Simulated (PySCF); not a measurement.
## Identify the compound

The spectra below were simulated for a compound C₃H₄F₂O₂.

$^{1}$H NMR (400 MHz, computed): δ 4.47 (t, J = 4.3 Hz, 1H), 3.74 (s, 3H).

$^{13}$C{$^{1}$H} NMR (computed): δ 116.7 (dd, J = 375.5, 367.5 Hz), 85.0 (dd, J = 28.4, 22.9 Hz), 58.0.

PySCF calculation with shieldings: GIAO PBE0/pcSseg-1, structure optimised with GFN2-xTB and spin–spin couplings from B3LYP/pcJ-1 (spin–dipole term only in couplings to heteroatoms); rapidly exchanging positions averaged, one conformer, no relativistic terms, gas phase.

Shifts are taken against calculated references (same method and geometry level): TMS for $^{1}$H, $^{13}$C.

Problem. What is the structure?

Solution. 
- The formula gives 1 degree of unsaturation (1 ring in the answer).
- 3 carbon signals for 3 carbons: no two carbons are equivalent.
- Carbon types of the structure: 1 × C, 1 × CH, 1 × CH3, which accounts for all hydrogens.
- δC 116.7, 85.0: epoxide ring carbon.
- δC 58.0: methyl carbon bonded to O; deshielded by the electronegative neighbour.
- δH 4.47: hydrogen on an epoxide ring carbon; its carbon carries O, which withdraws density.
- δH 3.74: hydrogen on a methyl carbon bonded to O; its carbon carries O, hence the downfield position.

These data were computed for `FC1(F)[C@H](OC)O1`.

This is the structure that produced the data.

C–F couplings over four or more bonds (about 3 Hz to the para carbon of a fluoroarene) are left out. Common functionals overestimate the size of one-bond C–F couplings by tens of Hz; these are unscaled. Splittings below 1 Hz are ignored in the labels, and close J values are merged. Shifts are as computed. Against solution values, carbons near 30 ppm lie about +3 ppm off and those near 130 ppm about +5 ppm. Of 1211 compounds with measured shifts, 218 miss one by over three times the rms of a fit or turn the order of signals round; such compounds aren't used in these exercises.

Wall times with 11 atoms in the input: PBE0/pcSseg-1 NMR shielding, 17 s; B3LYP/pcJ-1 indirect spin-spin coupling, 38 s. They ran on one thread of Arm Neoverse V1. Each time covers all that its run computed. The hosts were shared, so the times are rough.
